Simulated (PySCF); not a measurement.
AtPb: frontier orbitals

TPSS at R = 2.909 Å; At def2-SVP with ECP60, Pb def2-SVP with ECP60; scalar-relativistic core potentials (PySCF 2.14). State: ²Π (doublet), unpaired electrons π ↑. Only the outer orbitals are listed, counted within each symmetry, core potentials removing the inner ones.

```csv
spin,orbital,occ.,ε (eV),on At (%),main shells (%)
α,7σ,1,-18.58,96,96 At s
α,8σ,1,-12.75,7,92 Pb s
α,9σ,1,-6.82,69,"68 At p, 26 Pb p"
α,5π,1,-6.22,90,"89 At p, 10 Pb p"
α,5π,1,-6.14,88,"87 At p, 12 Pb p"
α,6π,1,-3.88,12,"88 Pb p, 12 At p"
α,6π,0,-3.70,10,"90 Pb p, 10 At p"
α,10σ,0,-1.91,23,"75 Pb p, 23 At p"
α,11σ,0,3.72,5,82 Pb s
β,7σ,1,-18.56,96,96 At s
β,8σ,1,-12.19,8,91 Pb s
β,9σ,1,-6.71,70,"70 At p, 23 Pb p"
β,5π,1,-6.20,92,92 At p
β,5π,1,-5.98,94,94 At p
β,6π,0,-3.36,8,92 Pb p
β,6π,0,-2.76,6,94 Pb p
β,10σ,0,-1.65,21,"78 Pb p, 20 At p"
```

Q: Which are the highest filled and the lowest empty level, where do they sit, and how wide is the gap?

A: Highest filled α 6π at -3.88 eV (in %: 88 Pb p, 12 At p); lowest empty α 6π at -3.70 eV (in %: 90 Pb p, 10 At p); the gap at TPSS is 0.18 eV. Both belong to one degenerate shell, split only by its one-sided filling, so this is no excitation gap.

```json
{
 "bond order (Mayer)": "1.21",
 "⟨S²⟩": "0.754",
 "charge on At (Mulliken, basis-dependent)": "-0.25",
 "charge on At (Löwdin, basis-dependent)": "-0.10",
 "dipole moment (positive dipole means At(−)Pb(+))": "2.70 D"
}
```

These are scalar-relativistic numbers at best; spin–orbit coupling would shift them, the dissociation energy most. The state was picked by a PBE0 search and need not be the measured ground state.
